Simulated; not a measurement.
Program: an electronic-structure code.

Input:

```yaml
crystal:
  periodic: [false, false, false]
  atoms:
    - { symbol: O, position_ang: [-2.339033, -0.708551, 0.769096] }
    - { symbol: Ge, position_ang: [-1.096369, -1.750016, 0.054756] }
    - { symbol: Sn, position_ang: [1.317405, -0.767376, 0.52893] }
    - { symbol: "N", position_ang: [1.381902, 1.184793, -0.096608] }
    - { symbol: Al, position_ang: [0.145388, 2.284376, -0.725735] }
    - { symbol: H, position_ang: [-2.485035, 0.117776, 0.333195] }
    - { symbol: H, position_ang: [-1.34761, -1.893888, -1.455749] }
    - { symbol: H, position_ang: [-1.270541, -3.108457, 0.739505] }
    - { symbol: H, position_ang: [1.705811, -0.812806, 2.199505] }
    - { symbol: H, position_ang: [2.530685, -1.631552, -0.325841] }
    - { symbol: H, position_ang: [2.306528, 1.570836, 0.004925] }
    - { symbol: H, position_ang: [-1.32229, 1.708872, -0.889617] }
    - { symbol: H, position_ang: [0.493657, 3.771293, -1.121562] }
basis:
  gaussian: { orbitals: def2-SVP }
hamiltonian:
  xc: hf
neb:
  order_check: false
  images: 5
  f_tol: 0.03
  max_iterations: 8
  max_displacement: 0.5
  optimiser: lbfgs
  final_atoms:
    - { symbol: H, position_ang: [0.68121409, 3.97783401, -1.08327829] }
    - { symbol: H, position_ang: [1.08828863, 1.76116218, -2.68648564] }
    - { symbol: H, position_ang: [0.65566998, 1.79564187, 1.04129794] }
    - { symbol: H, position_ang: [2.16705062, -1.15679587, -0.88039491] }
    - { symbol: H, position_ang: [1.83984751, -0.90133198, 1.89163447] }
    - { symbol: H, position_ang: [-1.1417323, -3.39993285, 0.56850657] }
    - { symbol: H, position_ang: [-1.88851977, -1.72725005, -1.14721836] }
    - { symbol: H, position_ang: [-2.60354464, -0.344959, 1.34883206] }
    - { symbol: Al, position_ang: [0.86707654, 2.41889443, -1.26634583] }
    - { symbol: "N", position_ang: [0.80320144, 1.35082651, 0.15012606] }
    - { symbol: Sn, position_ang: [1.09808622, -0.66616964, 0.36460242] }
    - { symbol: Ge, position_ang: [-1.23506044, -1.90915794, 0.23528982] }
    - { symbol: O, position_ang: [-2.31107987, -1.23346165, 1.47823368] }
  initial_path: idpp
```

Run as:

```bash
$ dft run input.yaml --threads 2 --pin off --max-ram 3072MiB --backend cpu --events-out ev --progress --plain --runs-dir out
```

What happens when this is run?

The input was rejected before any iteration.

```
Error: 10 input errors — fix all and re-run
  1. invalid value for `neb.final_atoms`: atom 0 is H but atom 0 of crystal.atoms is O — the final endpoint must list the same atoms in the same order
  2. invalid value for `neb.final_atoms`: atom 1 is H but atom 1 of crystal.atoms is Ge — the final endpoint must list the same atoms in the same order
  3. invalid value for `neb.final_atoms`: atom 2 is H but atom 2 of crystal.atoms is Sn — the final endpoint must list the same atoms in the same order
  4. invalid value for `neb.final_atoms`: atom 3 is H but atom 3 of crystal.atoms is N — the final endpoint must list the same atoms in the same order
  5. invalid value for `neb.final_atoms`: atom 4 is H but atom 4 of crystal.atoms is Al — the final endpoint must list the same atoms in the same order
  6. invalid value for `neb.final_atoms`: atom 8 is Al but atom 8 of crystal.atoms is H — the final endpoint must list the same atoms in the same order
  7. invalid value for `neb.final_atoms`: atom 9 is N but atom 9 of crystal.atoms is H — the final endpoint must list the same atoms in the same order
  8. invalid value for `neb.final_atoms`: atom 10 is Sn but atom 10 of crystal.atoms is H — the final endpoint must list the same atoms in the same order
  9. invalid value for `neb.final_atoms`: atom 11 is Ge but atom 11 of crystal.atoms is H — the final endpoint must list the same atoms in the same order
 10. invalid value for `neb.final_atoms`: atom 12 is O but atom 12 of crystal.atoms is H — the final endpoint must list the same atoms in the same order
```

Timing: the run behind this (13 atoms in its input) lasted 0.02 s of wall time on 2 threads of Intel Xeon 6975P-C (Granite Rapids). The host was shared, and the program was a development build.
